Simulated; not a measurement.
Consider the formal loss of a carbene: `CC[CH2][SbH2]` → `[CH2]` (triplet) + `C[CH2][SbH2]`.

Calculated with an electronic-structure code (gas phase, PBE0-D4/def2-TZVP geometries, no zero-point term in ΔE). CBS: MP2 limit from def2 TZ/QZ plus the TZ coupled-cluster correction, frozen cores. This one scheme is used for every species. DFT in def2-TZVPP. B3LYP here is the variant with VWN-RPA as its local correlation; programs differ in this. Triplets are unrestricted, without spin–orbit coupling. def2 core potentials past Kr. For Sb outer-core shells are correlated without core-valence functions, which leaves a few kJ/mol of doubt a bond. Each species was taken in one conformer, which may not be the lowest.

| level | ΔE (kJ/mol) |
| --- | --- |
| r2SCAN-D4 | 413.3 |
| PBE0-D4 | 433.9 |
| B3LYP-D4 | 428.0 |
| CCSD/CBS(def2) | 426.8 |

Question: What does CCSD(T)/CBS give? (Estimate.)

Answer: Computed: +438.0 kJ/mol. The listed levels differ from it by -24.7, -4.1, -10.0, -11.2 kJ/mol.

Largest T1 diagnostic among the species: 0.012.

In def2-TZVPP, CCSD(T) changes the Hartree–Fock value by +137.5 kJ/mol (the triples alone add +11.2 kJ/mol) and MP2 changes it by +150.8 kJ/mol. From PBE to PBE0 (25 % exact exchange), in def2-TZVPP and without D4, ΔE moves by −6.9 kJ/mol.

CCSD(T)/CBS has its own doubt, a few kJ/mol and more with outer-core shells, so smaller differences from it don't rank the levels.

Wall-clock times of runs on species here (3 to 13 atoms): PBE0-D4/def2-TZVPP single point (3 runs), 0.5 to 4 s each; B3LYP-D4/def2-TZVPP single point (3 runs), 0.66 to 6.5 s each; PBE0-D4/def2-TZVP relaxation (3 runs), 2.4 to 28 s each; CCSD(T)/def2-TZVPP single point (3 runs), 1 s to 3.1 min each. They ran on 2 to 4 threads of AMD EPYC 7R13 or Intel Xeon Platinum 8259CL (where recorded). Some hosts were shared, and the program was a development build.
